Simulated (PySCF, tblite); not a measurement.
Isomers of C6H14OSSi, one GFN2-xTB conformer each. Single-point energies are computed at PBE0/pcSseg-1 (PySCF, gas phase, no added dispersion term), electronic only.

```tsv
SMILES	GFN2-xTB relative energy (kJ/mol)
CC(C)(C)[C@@H]1CO[SiH2]S1	0.0
CO[C@@H]1[C@@H](C)[Si@H]1CSC	463.1
CC(C)/C([SiH3])=C/[S@](C)=O	363.2
CCS[C@@H]1CC[Si@@H](O)C1	140.1
```

Conformers: `[CH3:1][C:2]([CH3:3])([CH3:4])[C@@H:5]1[CH2:6][O:7][SiH2:8][S:9]1` with C2–C5–C6–O7 -169°, C5–C6–O7–Si8 37°, C6–O7–Si8–S9 -12°, O7–Si8–S9–C5 -11°; `[CH3:1][O:2][C@@H:3]1[C@@H:4]([CH3:5])[Si@H:6]1[CH2:7][S:8][CH3:9]` with C1–O2–C3–C4 158°, C4–Si6–C7–S8 165°, Si6–C7–S8–C9 -66°; `[CH3:1][CH:2]([CH3:3])/[C:4]([SiH3:5])=[CH:6]/[S@:7]([CH3:8])=[O:9]` with C1–C2–C4–Si5 -63°, C4–C6–S7–C8 101°; `[CH3:1][CH2:2][S:3][C@@H:4]1[CH2:5][CH2:6][Si@@H:7]([OH:8])[CH2:9]1` with C1–C2–S3–C4 -72°, C2–S3–C4–C5 -139°, C6–Si7–O8–H 51°, S3–C4–C5–C6 -70°, C4–C5–C6–Si7 -34°, C5–C6–Si7–O8 -111°, C6–Si7–C9–C4 17°.

**Question.** What does PBE0/pcSseg-1 give for the same structures?

**Answer.** 
```csv
SMILES,PBE0/pcSseg-1 E (Eh),PBE0/pcSseg-1 (kJ/mol),GFN2-xTB (kJ/mol),point group
CC(C)(C)[C@@H]1CO[SiH2]S1,-999.33677,0.0,0.0,C1
CCS[C@@H]1CC[Si@@H](O)C1,-999.33111,14.8,140.1,C1
CO[C@@H]1[C@@H](C)[Si@H]1CSC,-999.21727,313.7,463.1,C1
CC(C)/C([SiH3])=C/[S@](C)=O,-999.19608,369.4,363.2,C1
```

Both levels put the same isomer lowest; measured from each level's own lowest isomer, the values differ by up to 149.4 kJ/mol (CO[C@@H]1[C@@H](C)[Si@H]1CSC: 463.1 against 313.7). As drawn, the lowest has an Si–O bond and a quaternary carbon, which the highest lacks; the highest has an Si–C bond, an S=O bond and a C=C bond outside aromatic rings, which the lowest lacks.

**Question.** Which frontier levels, dipoles and rotational constants go with these structures?

**Answer.** 
```tsv
SMILES	HOMO (eV, PBE0/pcSseg-1)	LUMO (eV)	dipole (D)	A, B, C (MHz)
CC(C)(C)[C@@H]1CO[SiH2]S1	-6.79	0.09	1.34	2195, 823.5, 702.1
CCS[C@@H]1CC[Si@@H](O)C1	-6.28	0.74	2.90	2299, 660.0, 589.1
CO[C@@H]1[C@@H](C)[Si@H]1CSC	-6.21	0.34	1.41	1493, 717.3, 536.5
CC(C)/C([SiH3])=C/[S@](C)=O	-6.93	-0.83	4.25	1951, 738.8, 665.1
```

**Question.** What happens when harmonic zero-point energies from GFN2-xTB frequencies are added?

**Answer.** 
```
                      SMILES  ZPE (kJ/mol)  electronic (kJ/mol)  with ZPE (kJ/mol)
   CC(C)(C)[C@@H]1CO[SiH2]S1         496.9                  0.0                0.0
    CCS[C@@H]1CC[Si@@H](O)C1         495.9                 14.8               13.8
CO[C@@H]1[C@@H](C)[Si@H]1CSC         485.9                313.7              302.7
 CC(C)/C([SiH3])=C/[S@](C)=O         476.3                369.4              348.7
```

The zero-point energies span 20.6 kJ/mol. The order is unchanged.

**Question.** As an exercise, what shares would exp(−E/RT) give at 500 K from these electronic energies alone (no entropy, no degeneracies)?

**Answer.** RT = 4.157 kJ/mol: CC(C)(C)[C@@H]1CO[SiH2]S1 97.3 %, CCS[C@@H]1CC[Si@@H](O)C1 2.7 %, CO[C@@H]1[C@@H](C)[Si@H]1CSC under 0.1 %, CC(C)/C([SiH3])=C/[S@](C)=O under 0.1 %.

Wall times with 23 atoms in the input: PBE0/pcSseg-1 NMR shielding in PySCF (4 runs), 1.8 to 2.6 min each. They ran on one thread of Arm Neoverse N1 or Intel Xeon at 2.5 GHz. Each time covers all that its run computed. The hosts were shared with other jobs, which can slow a run.
